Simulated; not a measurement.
Reaction (cleavage of the Ge–B bond): `C[BH][GeH2][F]` + `BO` → `B[O][GeH2][F]` + `BC`

Gas-phase electronic energies from the program, PBE0-D4/def2-TZVP geometries. CBS: MP2 limit from def2 TZ/QZ plus the TZ coupled-cluster correction, frozen cores. This one scheme is used for every species. Functionals use def2-TZVPP. For Ge outer-core shells are correlated without core-valence functions, which leaves a few kJ/mol of doubt a bond. Scalar relativity is left out up to krypton. Each species was taken in one conformer, which may not be the lowest.

```json
{"level": "PBE-D4", "ΔE (kJ/mol)": "-25.9"}
{"level": "HF/def2-TZVPP", "ΔE (kJ/mol)": "-64.3"}
```

(1) What does CCSD(T)/CBS give? (Best estimate.)

Largest T1 diagnostic among the species: 0.014.

## Answers

(1) The program gave: -41.1 kJ/mol. The listed levels differ from it by 15.2, -23.2 kJ/mol.

In def2-TZVPP, CCSD(T) changes the Hartree–Fock value by +18.2 kJ/mol (the triples alone add +0.9 kJ/mol) and MP2 changes it by +13.1 kJ/mol. From PBE to PBE0 (25 % exact exchange), in def2-TZVPP and without D4, ΔE moves by −5.2 kJ/mol.

CCSD(T)/CBS has its own doubt, a few kJ/mol and more with outer-core shells, so smaller differences from it don't rank the levels.

Wall times of runs on species here (5 to 10 atoms): PBE0-D4/def2-TZVPP single point (4 runs), 0.65 to 3.2 s each; CCSD(T)/def2-TZVPP single point (4 runs), 2.5 s to 2.1 min each. They ran on 2 to 4 threads of Arm Neoverse V1 (where recorded). Some hosts were shared, so the times are rough. The program was a development build.
